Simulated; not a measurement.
All-electron atom: Ti6+ in [Ne] 3s2 3p3 5f1 (not the ground configuration). Calculated with a radial shooting solver on a logarithmic mesh with Libxc functionals: non-relativistic Kohn-Sham, SCAN, spin-polarised, spherical densities, point nucleus; open shells are filled with parallel spins first; meta-GGA in the generalised Kohn-Sham scheme.

Unscreened Slater integrals over Kohn-Sham orbitals (hartree). They are taken over the spin-up orbitals.

\begin{tabular}{lr}
integral & value \\ \hline
F0(5f,5f) & 0.21318 \\
F2(5f,5f) & 0.10733 \\
F4(5f,5f) & 0.073772 \\
F6(5f,5f) & 0.056410 \\
F0(5f,3p) & 0.30346 \\
F2(5f,3p) & 0.065553 \\
G2(5f,3p) & 0.043944 \\
G4(5f,3p) & 0.029528 \\
F0(5f,3s) & 0.30414 \\
G3(5f,3s) & 0.034080 \\
F0(5f,2p) & 0.30986 \\
F2(5f,2p) & 0.010746 \\
G2(5f,2p) & 0.0011573 \\
G4(5f,2p) & 0.00074403 \\
F0(3p,3p) & 0.95620 \\
F2(3p,3p) & 0.48951 \\
F0(3p,3s) & 0.96565 \\
G1(3p,3s) & 0.64676 \\
F0(3p,2p) & 1.2794 \\
F2(3p,2p) & 0.27346 \\
G0(3p,2p) & 0.11040 \\
G2(3p,2p) & 0.11540 \\
F0(3s,3s) & 0.97634 \\
F0(3s,2p) & 1.2852 \\
G1(3s,2p) & 0.11441 \\
F0(2p,2p) & 3.1645 \\
F2(2p,2p) & 1.4874 \\
\end{tabular}

Derived for the open shells (J is the average intra-shell exchange parameter used in DFT+U). 3p: J = F2/5 = 0.09790 hartree. 5f: F4/F2 = 0.687, F6/F2 = 0.526, J = (286 F2 + 195 F4 + 250 F6)/6435 = 0.009197 hartree.

Time and hardware: the run behind this took 0.17 s of wall time on one thread (processor not recorded).
